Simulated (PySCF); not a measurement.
**Dipole moment and polarisability of Zr(C5H4Me)I3**

Species: Zr(C5H4Me)I3, C₆H₇I₃Zr (singlet state).
Geometry (PBE0-D3(BJ)/def2-SVP, Å), atoms numbered from 1 in this order:
```xyz
17
C6H7I3Zr angstrom
Zr    -0.290   -0.457   -1.488
C      0.346    0.517    0.718
C      1.200    1.739    0.796
C     -1.075    0.480    0.673
C     -1.491   -0.872    0.631
C     -0.331   -1.686    0.655
C      0.797   -0.832    0.711
H      2.207    1.547    0.400
H      1.304    2.061    1.846
H      0.760    2.574    0.232
H     -1.731    1.349    0.671
H     -2.519   -1.226    0.568
H     -0.313   -2.775    0.619
H      1.839   -1.148    0.738
I      2.248   -0.525   -2.495
I     -1.380    1.800   -2.564
I     -1.598   -2.547   -2.650
```

Level: wB97X-D/def2-SVPD (PySCF), static field, nuclei fixed, core orbitals frozen in the response. The polarisability tensor in these axes (au):

```
x   218.67   6.12   4.76
y     6.12 223.99   6.92
z     4.76   6.92 201.50
```

Give the principal values, the mean and the anisotropy Δα = √{½[(α1 − α2)² + (α2 − α3)² + (α1 − α3)²]}.

Principal values 199.07, 214.66 and 230.44 au; mean 214.72 au = 31.82 Å³ = 35.40 × 10⁻⁴⁰ C²·m²/J; Δα = 27.17 au (13 % of the mean).

What is the dipole moment, and where does it point?

(0.14, 0.37, 4.69) D, 4.70 D in size, pointing from the negative to the positive side. Measured along this direction, the outermost atoms are I17 at the negative end and H9 at the positive end.

Directions of the eigenvectors, and the extent of the frame along each?

Largest value along (0.53, 0.80, 0.28), where the nuclei span 6.48 Å; middle along (0.83, -0.55, 0.01), 4.36 Å; least along (-0.16, -0.23, 0.96), 3.92 Å. The response follows the extents in order.

Orientational against electronic polarisability at 350 K (dilute gas, rigid molecules)?

In Gaussian units μ²/3kT = 152.64 Å³ against 31.82 Å³, a ratio of 4.80; the Debye molar polarisation (4π/3)N_A(α + μ²/3kT) is 465.3 cm³/mol, leaving out the vibrational part.

Form Σ f/ω² (atomic units) for the 10 lowest TDDFT singlets, given as eV and f, and set it beside the mean polarisability, which is this sum over all singlets: 3.65, 0.0000; 3.78, 0.0083; 3.81, 0.0088; 3.86, 0.0081; 4.01, 0.0106; 4.01, 0.0111; 4.17, 0.0007; 4.28, 0.0880; 4.29, 0.1007; 4.65, 0.0040.

They add up to 10.06 au, 4.7 % of the 214.72 au; the largest single term is 4.04 au, from the state at 4.29 eV. Terms in order: 0.00, 0.43, 0.45, 0.40, 0.49, 0.51, 0.03, 3.56, 4.04, 0.14 au. Higher excitations give the rest. The strengths listed sum to 0.240.

What molar refraction does this α imply?

Lorentz–Lorenz: R = (4π/3)N_A α = 2.5225 cm³/(mol·Å³) × 31.82 Å³ = 80.3 cm³/mol, in the limit of long wavelengths.

What would n − 1 = 2πNα be for an ideal gas of these molecules at 400 K and 1 atm, electronic part alone?

N = p/kT = 1.8347 × 10¹⁹ cm⁻³, so n − 1 = 2π × N × 31.82 × 10⁻²⁴ cm³ = 3668 × 10⁻⁶ at long wavelengths, for an ideal gas.

Isolated species at its PBE0-D3(BJ)/def2-SVP geometry, gas phase. Atoms past krypton carry effective core potentials; spin–orbit coupling is left out.

Run time: the TDDFT wB97X-D/def2-SVPD run behind this (17 atoms in its input) needed 11 min on one thread of Intel Xeon at 2.5 GHz, with a peak memory of 1.8 GiB. The host was shared with other jobs.
